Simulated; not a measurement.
Neutral xenon, 54 electrons, occupied as [Xe] (the NIST ground configuration).

Calculated with a radial shooting solver on a logarithmic mesh with Libxc functionals: scalar-relativistic Kohn-Sham, PBE, spin-polarised, spherical densities, finite nucleus; Fermi nuclear charge, rms radius 4.7859 fm.

Energy parts (hartree):
total: -7447.03737
kinetic: 7830.78132
electron-nucleus: -18024.09802
Hartree: 2932.85794
exchange-correlation: -186.57861

Orbitals (lengths in bohr, moments of r in powers of bohr; <r^-3> diverges for s and p1/2; r(max) is where P^2 peaks):
orbital	occ.	eigenvalue (hartree)	<1/r>	<r>	<r^-3>	r(max)
1s	2	-1263.089	58.10	0.02666	-	0.01716
2s	2	-196.5784	13.33	0.1146	-	0.09696
2p	6	-176.3942	12.73	0.1003	6169	0.07780
3s	2	-40.20836	4.792	0.3064	-	0.2789
3p	6	-33.68873	4.552	0.3044	1191	0.2729
3d	10	-24.01965	4.311	0.2809	164.0	0.2260
4s	2	-7.25588	1.951	0.7167	-	0.6611
4p	6	-5.19155	1.790	0.7649	237.8	0.6935
4d	10	-2.18234	1.512	0.8768	25.27	0.7483
5s	2	-0.72543	0.7028	1.862	-	1.625
5p	6	-0.30262	0.5610	2.313	23.67	1.912

The highest occupied level is 5p at -8.235 eV. The electron density at the nucleus is 2.806e+05 e/bohr^3 (large components only). Summed over all electrons, <r^2> = 60.97 bohr^2, which gives a Langevin (diamagnetic) susceptibility term of -48.3 x 10^-6 cm^3/mol. For comparison, the ionisation energy in NIST's Atomic Spectra Database is 12.130 eV (measured). In exact Kohn-Sham theory the highest level is minus the ionisation energy, but local and semilocal functionals leave it too shallow, through self-interaction and a potential that decays too fast; potentials with the right tail come closer. The density falls to 0.001 e/bohr^3 at r = 4.41 bohr.

Time and hardware: the calculation behind this took 0.25 s on one thread (processor not recorded).
